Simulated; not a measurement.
Reaction (ligand exchange at a Ge–O bond): `[CH3][GeH]([OH])[F]` + `N=C=O` → `[CH3][GeH]([F])[N]=C=O` + H₂O

Gas-phase electronic energies from the program, PBE0-D4/def2-TZVP geometries. CCSD(T)/CBS is the MP2 limit (def2-TZVPP, def2-QZVPP) plus CCSD(T) − MP2 in def2-TZVPP, frozen cores. This one scheme is used for every species. DFT in def2-TZVPP. For Ge outer-core shells are correlated without core-valence functions, which leaves a few kJ/mol of doubt a bond. Scalar relativity is left out up to krypton. One conformer a species, not always the lowest.

`[CH3][GeH]([OH])[F]`:

Z-matrix (Å, degrees):
```
C
Ge 1 1.923
H 1 1.090 2 108.9
H 1 1.091 2 110.1 3 -119.5
H 1 1.090 2 110.2 3 119.9
O 2 1.766 1 107.0 3 53.9
F 2 1.745 1 108.4 3 -60.9
H 2 1.538 1 118.4 3 -179.5
H 6 0.960 2 113.6 1 -179.3
```

`N=C=O`:

Cartesian coordinates in Å:
```
N -0.735 0.213 -0.001
C 0.465 0.121 -0.105
O 1.614 0.162 -0.259
H -1.344 -0.496 0.366
```

`[CH3][GeH]([F])[N]=C=O`:

```xyz
10

C     1.078   -1.067    0.827
Ge   -0.513   -0.419   -0.037
F    -1.655    0.036    1.192
N    -0.103    1.120   -0.928
C    -0.630    2.126   -1.319
O    -1.071    3.124   -1.724
H     1.840   -1.292    0.080
H     1.455   -0.298    1.501
H     0.856   -1.969    1.396
H    -1.257   -1.361   -0.989
```

H₂O:

Z-matrix (Å, degrees):
```
O
H 1 0.960
H 1 0.960 2 105.1
```

| level | ΔE (kcal/mol) |
| --- | --- |
| PBE-D4 | -1.4 |
| BLYP-D4 | -1.2 |
| ωB97M-V | -2.3 |
| r2SCANh | -1.7 |
| CAM-B3LYP | -1.3 |
| MP2/def2-SVP | -2.7 |
| HF/def2-TZVPP | -3.9 |
| MP2/def2-TZVPP | -3.9 |

**Question.** What does CCSD(T)/CBS give? (Estimate.)

**Answer.** The calculation gave: -3.4 kcal/mol. The listed levels differ from it by 2.0, 2.2, 1.1, 1.7, 2.1, 0.7, -0.5, -0.5 kcal/mol.

Largest T1 diagnostic among the species: 0.018.

At CCSD(T), def2-SVP lies +1.1 kcal/mol from the extrapolated value and def2-TZVPP +0.2 kcal/mol. From PBE to PBE0 (25 % exact exchange), in def2-TZVPP and without D4, ΔE moves by −1.4 kcal/mol.

CCSD(T)/CBS has its own doubt, a few kJ/mol and more with outer-core shells, so smaller differences from it don't rank the levels.

Wall times of runs on species here (3 to 10 atoms): BLYP-D4/def2-TZVPP single point (4 runs), 0.2 to 2.1 s each on 2 to 4 threads; PBE0-D4/def2-TZVPP single point (4 runs), 0.2 to 3.5 s each on 2 to 4 threads; B97M-V/def2-TZVPP single point (4 runs), 0.55 to 10 s each on 2 to 4 threads; CCSD(T)/def2-QZVPP single point (2 runs), 1.4 to 28 s each on 2 threads; MP2/def2-QZVPP single point (2 runs), 16 to 29 s each on 4 threads; CCSD(T)/def2-TZVPP single point (4 runs), 0.3 s to 6.2 min each on 2 to 4 threads. They ran on Arm Neoverse V1 or Arm Neoverse V2 (where recorded). Some hosts were shared, and the program was a development build.
